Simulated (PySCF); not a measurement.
C2H10Al2O4, singlet, at a GFN2-xTB geometry (such geometries of metal compounds can be far from the true shape); PySCF with CAMB3LYP/STO-3G.

Input for PySCF:
```python
from pyscf import gto, scf, dft

mol = gto.Mole()
mol.atom = '''
    Al    1.27861664   -0.10478913   -0.00879224
    Al   -1.27847983    0.10484609    0.02037651
    C    -0.03670196    1.75562341   -0.31964601
    H     0.98916116    1.90607584    0.06485734
    H    -0.64017985    2.51850419    0.18371512
    H    -0.01312590    2.02294181   -1.37683142
    O     1.80905857   -0.01905133    1.54985466
    H     2.01234836   -0.03476708    2.47020330
    O     2.29792983    0.02830284   -1.29494058
    H     2.83484455    0.05258999   -2.06927220
    C     0.02934674   -1.75868539   -0.30314788
    H    -0.98713227   -1.90523122    0.10693582
    H     0.64463238   -2.51665061    0.19329687
    H    -0.01915844   -2.03638178   -1.35680243
    O    -1.77195451    0.03449775    1.59188330
    H    -1.95345427    0.05928468    2.51657720
    O    -2.32786724   -0.04076578   -1.23997014
    H    -2.88291617   -0.07260220   -2.00112969
'''
mol.basis = 'sto-3g'
mol.verbose = 4
mol.build()

mf = dft.RKS(mol)
mf.xc = 'camb3lyp'
mf.grids.radi_method = dft.radi.mura_knowles
mf.kernel()
```

Output, abridged:

```
PySCF version 2.14.0

[INPUT] verbose = 4
[INPUT] num. atoms = 18
[INPUT] num. electrons = 80
[INPUT] charge = 0
[INPUT] spin (= nelec alpha-beta = 2S) = 0
[INPUT] symmetry False subgroup None
[INPUT] Mole.unit = angstrom
[INPUT] Symbol           X                Y                Z      unit          X                Y                Z       unit  Magmom
[INPUT]  1 Al     1.278616640000  -0.104789130000  -0.008792240000 AA    2.416235267912  -0.198022756531  -0.016614925621 Bohr   0.0
[INPUT]  2 Al    -1.278479830000   0.104846090000   0.020376510000 AA   -2.415976734480   0.198130395331   0.038506023274 Bohr   0.0
[INPUT]  3 C     -0.036701960000   1.755623410000  -0.319646010000 AA   -0.069356652635   3.317647422775  -0.604043415710 Bohr   0.0
[INPUT]  4 H      0.989161160000   1.906075840000   0.064857340000 AA    1.869243685457   3.601961310250   0.122562609768 Bohr   0.0
[INPUT]  5 H     -0.640179850000   2.518504190000   0.183715120000 AA   -1.209764586965   4.759283162670   0.347171261742 Bohr   0.0
[INPUT]  6 H     -0.013125900000   2.022941810000  -1.376831420000 AA   -0.024804356138   3.822805986832  -2.601834303496 Bohr   0.0
[INPUT]  7 O      1.809058570000  -0.019051330000   1.549854660000 AA    3.418625240597  -0.036001796009   2.928800840281 Bohr   0.0
[INPUT]  8 H      2.012348360000  -0.034767080000   2.470203300000 AA    3.802787267618  -0.065700259351   4.668007708997 Bohr   0.0
[INPUT]  9 O      2.297929830000   0.028302840000  -1.294940580000 AA    4.342458032168   0.053484616147  -2.447083043785 Bohr   0.0
[INPUT] 10 H      2.834844550000   0.052589990000  -2.069272200000 AA    5.357079805216   0.099380677994  -3.910357735176 Bohr   0.0
[INPUT] 11 C      0.029346740000  -1.758685390000  -0.303147880000 AA    0.055457301249  -3.323433726374  -0.572866468443 Bohr   0.0
[INPUT] 12 H     -0.987132270000  -1.905231220000   0.106935820000 AA   -1.865409639020  -3.600365209771   0.202079412706 Bohr   0.0
[INPUT] 13 H      0.644632380000  -2.516650610000   0.193296870000 AA    1.218178649227  -4.755780404120   0.365278145036 Bohr   0.0
[INPUT] 14 H     -0.019158440000  -2.036381780000  -1.356802430000 AA   -0.036204204574  -3.848203849254  -2.563984997844 Bohr   0.0
[INPUT] 15 O     -1.771954510000   0.034497750000   1.591883300000 AA   -3.348508729088   0.065191299414   3.008223459269 Bohr   0.0
[INPUT] 16 H     -1.953454270000   0.059284680000   2.516577200000 AA   -3.691493567162   0.112031808582   4.755641679325 Bohr   0.0
[INPUT] 17 O     -2.327867240000  -0.040765780000  -1.239970140000 AA   -4.399031537947  -0.077036159454  -2.343203967239 Bohr   0.0
[INPUT] 18 H     -2.882916170000  -0.072602200000  -2.001129690000 AA   -5.447922001380  -0.137198274041  -3.781587053836 Bohr   0.0

nuclear repulsion = 572.371002552284
number of shells = 38
number of NR pGTOs = 174
number of NR cGTOs = 58
basis = sto-3g
ecp = {}

******** <class 'pyscf.dft.rks.RKS'> ********
method = RKS
initial guess = minao
damping factor = 0
level_shift factor = 0
DIIS = <class 'pyscf.scf.diis.CDIIS'>
diis_start_cycle = 1
diis_space = 8
diis_damp = 0
SCF conv_tol = 1e-09
SCF conv_tol_grad = None
SCF max_cycles = 50
direct_scf = True
direct_scf_tol = 1e-13
XC library pyscf.dft.libxc version 7.1.2
    S. Lehtola, C. Steigemann, M. J. T. Oliveira, and M. A. L. Marques,  SoftwareX 7, 1–5 (2018)
XC functionals = camb3lyp
    T. Yanai, D. P. Tew, and N. C. Handy,  Chem. Phys. Lett. 393, 51 (2004)
radial grids: Mura-Knowles [JCP 104, 9848 (1996); DOI:10.1063/1.471749] log3 quadrature radial grids
becke partition: Becke, JCP 88, 2547 (1988); DOI:10.1063/1.454033
pruning grids: <function nwchem_prune>
grids dens level: 3
symmetrized grids: False
atomic radii adjust function: <function treutler_atomic_radii_adjust>
small_rho_cutoff = 0
Set gradient conv threshold to 3.16228e-05
Initial guess from minao.
tot grids = 209176
init E= -857.568376250437
  HOMO = -0.386072164056304  LUMO = -0.0361710235549441  gap/eV = 9.52130
cycle= 1 E= -856.345101232196  delta_E= 1.22  |g|= 1.08  |ddm|= 4.99
  HOMO = 0.0449276711889252  LUMO = 0.261481320183285  gap/eV = 5.89272
cycle= 2 E= -856.567109586665  delta_E= -0.222  |g|= 0.797  |ddm|= 2.65
  HOMO = -0.137833308902698  LUMO = 0.275941746128577  gap/eV = 11.25939
cycle= 3 E= -856.755043205571  delta_E= -0.188  |g|= 0.0952  |ddm|= 1.21
  HOMO = -0.147606312618089  LUMO = 0.243928262507393  gap/eV = 10.65420
cycle= 4 E= -856.757942122372  delta_E= -0.0029  |g|= 0.0209  |ddm|= 0.155
  HOMO = -0.148639213004522  LUMO = 0.246383993639061  gap/eV = 10.74913
cycle= 5 E= -856.758085766989  delta_E= -0.000144  |g|= 0.00425  |ddm|= 0.0349
  HOMO = -0.147840571344456  LUMO = 0.247238341932646  gap/eV = 10.75064
cycle= 6 E= -856.758092432231  delta_E= -6.67e-06  |g|= 0.000387  |ddm|= 0.00687
  HOMO = -0.147821884808231  LUMO = 0.247226391211273  gap/eV = 10.74981
cycle= 7 E= -856.758092538546  delta_E= -1.06e-07  |g|= 0.000151  |ddm|= 0.00129
  HOMO = -0.147817984254656  LUMO = 0.247221244198443  gap/eV = 10.74956
cycle= 8 E= -856.758092548315  delta_E= -9.77e-09  |g|= 4.32e-05  |ddm|= 0.000318
  HOMO = -0.147812610937224  LUMO = 0.247215669640224  gap/eV = 10.74927
cycle= 9 E= -856.758092549562  delta_E= -1.25e-09  |g|= 3.95e-06  |ddm|= 0.000144
  HOMO = -0.147812605586923  LUMO = 0.247216583087309  gap/eV = 10.74929
cycle= 10 E= -856.758092549576  delta_E= -1.43e-11  |g|= 5.5e-07  |ddm|= 1.54e-05
  HOMO = -0.147812680410812  LUMO = 0.247216527644755  gap/eV = 10.74929
Extra cycle  E= -856.758092549575  delta_E= 1.14e-12  |g|= 1.66e-07  |ddm|= 2.02e-06
converged SCF energy = -856.758092549575
```
